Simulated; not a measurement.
Ar2+, configuration [Ne] 3s2 3p4.

Calculated with a radial shooting solver on a logarithmic mesh with Libxc functionals: scalar-relativistic Kohn-Sham, r2SCAN, spin-unpolarised, spherical densities, finite nucleus; meta-GGA in the generalised Kohn-Sham scheme; Fermi nuclear charge, rms radius 3.4274 fm.

Energy parts (eV):
| part | energy |
|---|---|
| total | -14360.392 |
| kinetic | 14437.498 |
| electron-nucleus | -33814.330 |
| Hartree | 5835.156 |
| exchange-correlation | -818.716 |

Orbitals (lengths in bohr, moments of r in powers of bohr):
\begin{tabular}{lrrrr}
orbital & occ. & eigenvalue (eV) & <r> & <1/r> \\ \hline
1s & 2 & -3166.912 & 0.08573 & 17.69 \\
2s & 2 & -332.7961 & 0.4122 & 3.572 \\
2p & 6 & -263.5399 & 0.3756 & 3.459 \\
3s & 2 & -51.6468 & 1.335 & 1.035 \\
3p & 4 & -35.7778 & 1.467 & 0.9212 \\
\end{tabular}

The highest occupied level is 3p at -35.778 eV. The density falls to 0.001 e/bohr^3 at r = 3.18 bohr. Summed over all electrons, <r^2> = 15.62 bohr^2, which gives a Langevin (diamagnetic) susceptibility term of -12.4 x 10^-6 cm^3/mol. The electron density at the nucleus is 4352 e/bohr^3 (large components only).

Cost: the run behind this took 0.03 s (wall time) on one thread (processor not recorded).
